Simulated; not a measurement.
Values are calculated unless marked as measured or tabulated.
Exchange energies: the exact (Fock) value of the Kohn-Sham orbitals and density-functional approximations, as 100 (|E| - |E exact|)/|E exact|, negative where the magnitude is too small. Species: Hs+ [Rn] 5f14 6d5 7s2; Mt4+ [Rn] 5f14 6d5; Og [Rn] 5f14 6d10 7s2 7p6; Rg [Rn] 5f14 6d10 7s1; Xe [Xe]. Code: a radial shooting solver on a logarithmic mesh with Libxc functionals. Model: non-relativistic Kohn-Sham, LDA (Slater exchange, Perdew-Wang correlation), spin-polarised, spherical densities, point nucleus. Every spin shell is full or empty, so the densities are truly spherical. Functionals are evaluated on that one density, not self-consistently.

\begin{tabular}{lrrrrr}
functional & Hs+ & Mt4+ & Og & Rg & Xe \\ \hline
exact (hartree) & -560.999 & -568.613 & -645.651 & -586.797 & -178.945 \\
LDA & -3.32 & -3.32 & -3.22 & -3.29 & -4.71 \\
revPBE & -0.27 & -0.28 & -0.30 & -0.28 & -0.31 \\
RPBE & -0.24 & -0.26 & -0.27 & -0.26 & -0.26 \\
PW91 & +0.03 & +0.01 & 0.00 & +0.01 & -0.02 \\
PW86 & -0.49 & -0.51 & -0.54 & -0.52 & -0.24 \\
WC & -0.55 & -0.57 & -0.56 & -0.56 & -0.84 \\
AM05 & -3.17 & -3.17 & -3.08 & -3.15 & -4.41 \\
EV93 & -0.59 & -0.60 & -0.63 & -0.61 & -0.38 \\
TPSS & -0.50 & -0.52 & -0.54 & -0.52 & -0.33 \\
revTPSS & -0.88 & -0.90 & -0.90 & -0.89 & -0.94 \\
r2SCAN & -0.25 & -0.26 & -0.30 & -0.27 & -0.13 \\
MS2 & -0.69 & -0.71 & -0.71 & -0.70 & -0.62 \\
TASK & -1.62 & -1.61 & -1.60 & -1.61 & -2.20 \\
MVS & +0.01 & +0.01 & -0.03 & 0.00 & +0.05 \\
\end{tabular}

Cost: 5 timed runs behind this needed 0.32 to 0.54 s of wall time each (median 0.52 s), on one thread (processor not recorded).
